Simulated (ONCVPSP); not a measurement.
# Logarithmic derivatives: aluminium (Al), ONCV

ONCVPSP 4.0.1 input, shortened (lines: element, Z, core and valence counts, functional; n l f; lmax; l rc ep ncon nbas qcut; lloc lpopt rc5 dvloc0; l nproj debl; icmod fcfact rcfact), PBEsol, fully relativistic:

```
  Al 13.00    3    2  -116133      upf
    1    0    2.00
    2    0    2.00
    2    1    6.00
    3    0    2.00
    3    1    0.50
    1
    0    1.90    0.00    4    8    4.10
    1    1.95    0.00    4    7    4.80
    4    5    1.50    3.00
    0    2    1.20
    1    2    2.60
    0    0.00    0.00
```

Open shells are filled in proportion to 2j + 1.

The phase is arctan(r·R′/R) of the radial function R(r), unwrapped; energies in Ha, scanned from -2 to 5 Ha. A pole is an energy at which the radial function vanishes at the test radius. The pseudo phase is shifted by a multiple of π to meet the all-electron one at the reference energy, and phase errors are pseudo minus all-electron; the curves can meet again beyond the range given. Levels narrower than the energy grid can be missing from the lists of poles.

```tsv
channel	radius (bohr)	reference energy (Ha)	poles, all-electron	poles, pseudo	unbroken range about the reference energy with phases within 0.05 rad	phase error 1 Ha above the reference energy (rad)
s	1.93	-0.41	1.62	1.61, 4.29	below 2.8	-0.000
p3/2	1.99	-0.21	1.83	1.83	below 3.6	-0.002
p1/2	1.99	-0.21	1.83	1.82	below 3.6	-0.002
```

Phases in the p1/2 channel:

```
E (Ha)  all-electron  pseudo
 -1.98         1.199   1.181
 -1.62         1.122   1.110
 -1.26         1.005   0.996
 -0.90         0.794   0.788
 -0.54         0.359   0.357
 -0.18        -0.382  -0.382
  0.18        -0.951  -0.953
  0.54        -1.228  -1.230
  0.90        -1.376  -1.378
  1.26        -1.469  -1.471
  1.62        -1.537  -1.538
  1.98        -1.595  -1.595
  2.34        -1.649  -1.649
  2.70        -1.710  -1.711
  3.06        -1.790  -1.794
  3.42        -1.916  -1.942
  3.78        -2.182  -2.326
  4.14        -2.913  -3.513
  4.50        -3.890  -4.243
  4.86        -4.274  -4.463
```

Time and hardware: the ONCVPSP run behind this took 4.1 s (wall time) on one thread (processor not recorded).
